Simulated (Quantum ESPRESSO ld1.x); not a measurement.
Sn+, configuration [Kr] 4d10 5s(up 1, down 0) 5p2 (not the ground configuration). All-electron calculation, scalar-relativistic Kohn-Sham, LDA (Slater exchange, Perdew-Zunger correlation), spin-polarised, spherical densities, point nucleus, Perdew-Zunger self-interaction correction; open shells are filled with parallel spins first. Program: ld1.x of Quantum ESPRESSO 7.5.

X-ray form factor f0, the Fourier transform of the density (f0(0) = 49):

sin(theta)/lambda (1/angstrom)  f0 (electrons)
0.05                                    48.164
0.1                                     46.003
0.15                                    43.209
0.2                                     40.295
0.25                                    37.474
0.3                                     34.806
0.4                                     30.025
0.5                                     26.117
0.6                                     23.105
0.8                                     19.082
1                                       16.370
1.25                                    13.485
1.5                                     10.921
2                                        7.368

The run behind this took 3.4 s on one thread (processor not recorded).
